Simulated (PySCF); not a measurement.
C3H6BN.
SMILES with atom numbers: `[CH3:1][C:2]#[C:3][BH:4][NH2:5]` (hydrogens: H6, H7, H8 on C1; H9 on B4; H10, H11 on N5)

Structure used (PBE0-D3(BJ)/def2-SVP), in Å, numbered top down from 1:
```xyz
11
C3H6BN angstrom
C      2.441    0.500    0.180
C      1.067    0.050    0.056
C     -0.087   -0.333   -0.048
B     -1.522   -0.847   -0.183
N     -2.579    0.023   -0.445
H      2.934    0.520   -0.806
H      2.496    1.517    0.600
H      3.025   -0.170    0.831
H     -1.768   -2.027   -0.068
H     -3.535   -0.292   -0.539
H     -2.456    1.021   -0.554
```

Computed with MP2 and CCSD/aug-cc-pVDZ in PySCF, restricted Hartree–Fock reference, 5 core orbitals frozen, non-relativistic, gas phase, PBE0-D3(BJ)/def2-SVP geometry.

E(HF) = -196.25851 Eh.

Question: How large is the problem?

Answer: 169 basis functions and 36 electrons; 5 orbitals frozen, which leaves o = 13 correlated occupied and v = 151 virtual orbitals. That is o·v = 1963 singles and o·v(o·v + 1)/2 = 1927666 distinct closed-shell doubles amplitudes before symmetry; the costliest CCSD step grows as o²v⁴ = 8.8 × 10^10.

Question: What are the MP2 and CCSD correlation energies?

Answer: MP2 -0.6695 Eh and CCSD -0.7114 Eh, which gives totals of -196.92805 and -196.96994 Eh. That is 0.745 eV for each correlated electron at CCSD (1868 kJ/mol in all, 0.361 % of the total energy); MP2 gives 94.1 % of the CCSD value.

Question: What is the T1 diagnostic?

Answer: 0.0130, below the customary warning level of 0.02. It is the norm of the spatial-orbital singles amplitudes over the root of the number of correlated electrons, so the norm is 0.066.

Question: How does correlation change the dipole moment?

Answer: HF gives 1.39 D and CCSD (unrelaxed density) 1.53 D, a change of +0.14 D; the two vectors are 10° apart.

No triples correction and no basis-set extrapolation were made.

The job also held the EOM ionisation roots. On Arm Neoverse V2, one thread, shared host with 32 logical CPUs at a one-minute load of 9.7, this took 6.0 min and 3.0 GiB of memory at its peak.
